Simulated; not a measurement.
An input meant for the cluster Rb₂H₃ (charge 0, doublet).

```yaml
crystal:
  periodic: [true, true, true]
  atoms:
    - {symbol: Rb, position_ang: [0.683270, -1.535341, -1.150816]}
    - {symbol: Rb, position_ang: [-3.123577, 0.399460, -1.290275]}
    - {symbol: H, position_ang: [1.967109, 0.299865, 1.386776]}
    - {symbol: H, position_ang: [-0.796893, 0.378691, -0.094195]}
    - {symbol: H, position_ang: [1.270091, 0.457315, 1.148510]}
basis:
  gaussian: {orbitals: def2-SVPD}
magnetization: {spin_polarized: true, initial_magnetization: 1}
hamiltonian: {xc: {name: revPBE}, dispersion: d4}
scf: {lower_state_search: full}
output: {forces: true}
```

```sh
$ dft run in.yaml --threads 4 --pin off --events-out ev --progress --plain --max-ram 3916MiB
```

It prints (some lines left out):

```
Error: YAML parse error: error: line 2 column 3: crystal: missing field `lattice` (a structure is typed as `lattice` and `atoms`, a molecule's as `atoms` in Å alone, or read from a run's directory, `checkpoint`)
 --> <input>:2:3
1 | crystal:
2 |   periodic: [true, true, true]
3 |   atoms:
4 |     - {symbol: Rb, position_ang: [0.683270, -1.535341, -1.150816]}
```

(1) Something in this input is off. What?

Results:

(1) The species is marked periodic without a cell. The program refused the input.

Timing: the calculation behind this (5 atoms in its input) lasted 0.05 s of wall time on 4 threads of Arm Neoverse V1. The host was shared with other jobs. The program was a development build.
